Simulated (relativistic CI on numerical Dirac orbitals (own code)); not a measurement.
Method of calculation: Dirac-Coulomb-Breit CI, separate exchange-only KLI orbitals for each configuration, model QED (radiative potential, 1s self-energy scaled to tabulated hydrogen-like ionisation energies), unscaled Slater integrals (own radial code, finite nucleus).

Configuration list (outside the closed core [Ne]): 3s²3p⁶3d⁷, 3s²3p⁵3d⁸, 3s²3p⁴3d⁹, 3s3p⁶3d⁸, 3p⁶3d⁹, 3s3p⁵3d⁹, 3s²3p⁶3d⁶4s, 3s²3p⁶3d⁶4p, 3s²3p⁴3d⁸4s, 3s²3p⁶3d⁶4d, 3s²3p⁴3d⁸4p, 3s²3p⁵3d⁷4s, 3s²3p⁶3d⁶4f, 3s²3p⁴3d⁸4d, 3s3p⁵3d⁸4s, 3s²3p⁵3d⁷4p, 3s3p⁵3d⁸4p, 3s²3p⁶3d⁵4s², 3s²3p⁵3d⁷4d, 3s3p⁵3d⁸4d, 3s3p⁶3d⁷4s, 3s²3p⁶3d⁵4s4p, 3s²3p⁵3d⁷4f, 3p⁶3d⁸4s, 3s²3p⁶3d⁶5s, 3s²3p⁶3d⁵4p², 3s3p⁶3d⁷4p, 3p⁶3d⁸4p, 3s²3p⁶3d⁶5p, 3s²3p⁵3d⁶4s², 3s²3p⁶3d⁶5d, 3p⁶3d⁸4d, 3s²3p⁶3d⁶5f, 3s3p⁶3d⁶4s², 3s²3p⁵3d⁷5s, 3s²3p⁶3d⁶6s. Levels of other configurations are missing.

At this charge energies of transitions that change n are usually good to better than 1 %, and those within a shell (Δn = 0) to a few per cent.

Outline of the computed level scheme of Rn LXII. Lowest level of each configuration: 3s²3p⁶3d⁷ ⁴F9/2 at 0.000 eV; 3s²3p⁵3d⁸ ⁴G°11/2 at 558.862 eV.

Some strong electric-dipole decays among the lowest 45 levels: 3s²3p⁵3d⁸ ⁴D°7/2 → 3s²3p⁶3d⁷ ⁴F9/2 (3.7e+12 s⁻¹); 3s²3p⁵3d⁸ ²G°7/2 → 3s²3p⁶3d⁷ ⁴F9/2 (3.0e+12 s⁻¹); 3s²3p⁵3d⁸ ⁴S°3/2 → 3s²3p⁶3d⁷ ⁴P5/2 (3.0e+12 s⁻¹); 3s²3p⁵3d⁸ ²G°9/2 → 3s²3p⁶3d⁷ ²H11/2 (2.8e+12 s⁻¹); 3s²3p⁵3d⁸ ²P°3/2 → 3s²3p⁶3d⁷ ²D5/2 (2.7e+12 s⁻¹); 3s²3p⁵3d⁸ ²P°1/2 → 3s²3p⁶3d⁷ ²P3/2 (2.3e+12 s⁻¹); 3s²3p⁵3d⁸ ²G°7/2 → 3s²3p⁶3d⁷ ²H9/2 (1.9e+12 s⁻¹); 3s²3p⁵3d⁸ ⁴D°5/2 → 3s²3p⁶3d⁷ ⁴F7/2 (1.9e+12 s⁻¹).

LS names give the leading component of a level, which can be under half, so a name can repeat, a term be missing and a line seem to break the LS rules.

Run time: the run behind this took 19 s on one thread (processor not recorded).
